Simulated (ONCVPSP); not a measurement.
## gallium: ONCV pseudisation with PBEsol, scalar-relativistic reference atom.

```
Element                 : Ga (Z = 31)
Generator               : ONCVPSP 4.0.1
Type                    : optimised norm-conserving Vanderbilt (ONCV)
Functional              : PBEsol
Relativity              : scalar-relativistic
Frozen core             : [Ar] 3d10
Valence charge          : 3
Reference configuration : 4s2 4p0.5 (charge +0.5)
Partial waves           : 4s: rc 2.00 bohr, ncon 4, nbas 8, qcut 3.6 1/bohr, 3 projectors, debl 2.3 Ha; 4p: rc 1.95 bohr, ncon 4, nbas 9, qcut 4.1 1/bohr, 2 projectors, debl 3.6 Ha; d scattering state at 0.27 Ha: rc 2.05 bohr, ncon 4, nbas 7, qcut 4.6 1/bohr, 2 projectors, debl 2.8 Ha
Local potential         : polynomial inside 1.80 bohr (lpopt 5, dvloc0 1 Ha)
Core correction         : none
```

All-electron outer shells of the reference configuration (PBEsol, scalar-relativistic, ld1.x):

```csv
shell,level (eV),outermost node (bohr),outermost maximum (bohr)
3p,-102.54,0.24,0.56
3d,-23.01,–,0.53
4s,-12.45,0.81,1.87
4p,-5.62,0.87,2.41
```

(1) Estimate the cutoffs (Ha) at which the residual kinetic energy of the hardest occupied pseudo-wave falls to 1 and 0.1 mHa per electron.

(2) What does a ghost test show?

(3) Which valence shell sets the plane-wave cutoff?

(4) Tests: 4s2 4p1; 4s2 4p0; 4s1 4p0; 4s1 4p2. Which has the largest error in its energy relative to the reference configuration, and how large is it?

Results:

(1) 6.8 Ha and 35 Ha. The cutoffs count occupied waves only; projector 2 of the d channel, the hardest unoccupied one, needs 58 Ha at the loose tolerance.

(2) No bound ghost flagged; GHOST(+) flagged for d at 53.6 eV, s at 228.6 eV.

(3) 4s: 7 Ha for 1 mHa per electron, against 5 Ha for 4p.

(4) 4s1 4p2, with +17 meV (all-electron minus pseudo) on +4.52 eV.

Run time: the ONCVPSP run behind this took 3.1 s on one thread (processor not recorded).
